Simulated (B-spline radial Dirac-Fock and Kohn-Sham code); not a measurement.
# Auger decay of the 4d3/2 hole in Pa³⁺

System: Pa³⁺, configuration [Rn] 5f2, inside a Watson sphere of charge -3 and radius 3 Å (a model of the Madelung potential; inside it an electron's potential energy is raised by 14.4 eV).

The run's input, task.json:

```json
{"items": [{
  "Z": 91,
  "q": 3,
  "cfg": [[1, 0, 2], [2, 0, 2], [2, 1, 6], [3, 0, 2], [3, 1, 6], [3, 2, 10], [4, 0, 2], [4, 1, 6], [4, 2, 10], [4, 3, 14], [5, 0, 2], [5, 1, 6], [5, 2, 10], [5, 3, 2], [6, 0, 2], [6, 1, 6]],
  "A": 231,
  "rrms": 5.6995,
  "watson": [-3, 3.0],
  "do": ["binding", "quiet", "decay"],
  "holes": ["K", "L1", "L2", "L3", "M1", "M2", "M3", "M4", "M5", "N1", "N2", "N3", "N4", "N5", "N6", "N7"]
}]}
```

Launch: `python xray_run.py task.json out`

Level of theory: one-electron (LDA, Dirac) transition rates at Dirac-Fock energies; a radial B-spline solver. Kinetic energies are configuration averages from the vacuum level; the two-hole energies are estimated from single-hole states.

```
transition  kinetic energy (eV)  width (meV)  share (%)
   N4-N6O1                30.73          775       12.7
   N4-N7O1                40.69         58.5        1.0
   N4-N6O2                96.24          665       10.9
   N4-N7O2                106.0          106        1.7
   N4-N6O3                147.8          828       13.6
   N4-N7O3                157.8         52.9        0.9
   N4-N6O4                247.6          804       13.2
   N4-N6O5                255.2          842       13.8
   N4-N7O4                257.3          866       14.2
   N4-O1O4                304.4         77.2        1.3
   N4-N6P1                306.8          150        2.5
   N4-N6P2                328.8          113        1.8
   N4-N6P3                338.6          131        2.1
   N4-O3O4                419.3          109        1.8
   N4-O4O4                517.8         68.6        1.1
   N4-O4O5                525.1          135        2.2
```

Coster-Kronig rates are the weakest part of this model and often come out 1.5 to 2.5 times too large. The listed channels hold 95 % of the non-radiative rate. Summed by principal shells, of 6.10 eV in all: NNO 83.1 %, NOO 9.1 %, NNP 6.9 %, NOP 0.9 %.

Values without a named source are computed, but for edge energies of neutral atoms, which are taken from tables.
